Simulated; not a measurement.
Results of a calculation; reference values are marked as such.
Neutral flerovium inside a hard spherical wall (all orbitals vanish at R), configuration held at [Rn] 5f14 6d10 7s2 7p2 and not refilled when levels cross. Code: a radial shooting solver on a logarithmic mesh with Libxc functionals. Model: scalar-relativistic Kohn-Sham, r2SCAN, spin-unpolarised, spherical densities, finite nucleus; meta-GGA in the generalised Kohn-Sham scheme; Fermi nuclear charge, rms radius 6.1 fm (estimated from 0.836 A^(1/3) + 0.57 fm). Eigenvalues in eV, with the zero of energy where the potential of the charges vanishes at infinity; a dash marks a level that is unbound or too diffuse for the functional's potential to be trusted. A positive occupied level is held by the wall or, in an anion where self-interaction has pushed it up, behind a barrier. The pressure on the wall is -dE/dV.

R (bohr)  E (hartree)  kinetic (hartree)    e(6p)    e(6d)    e(7s)   e(7p)  e(7d, empty)  e(6f, empty)  pressure (GPa)
free      -49237.2785          66244.461  -79.395  -17.806  -16.035  -3.190             -             -               0
15        -49237.2785          66244.461  -79.393  -17.804  -16.034  -3.189         1.193         2.463        0.000113
10        -49237.2771          66244.472  -79.281  -17.694  -15.932  -3.098         2.452         5.074          0.0313
8         -49237.2692          66244.517  -78.930  -17.349  -15.624  -2.776         4.093         7.596           0.320
4         -49236.6146          66247.775  -72.296  -11.230   -9.778   7.487        28.054        25.377             138
3.5       -49235.8688          66251.402  -67.975   -7.262   -5.199  15.465        42.369        33.112             429
2         -49210.4131          66355.256  -12.210   57.618   97.734  167.55        246.70        134.30           38100

Time and hardware: 7 timed runs behind this took 0.17 to 0.2 s of wall time each (median 0.17 s), on one thread of AMD EPYC 7R43. The hosts were shared with other jobs.
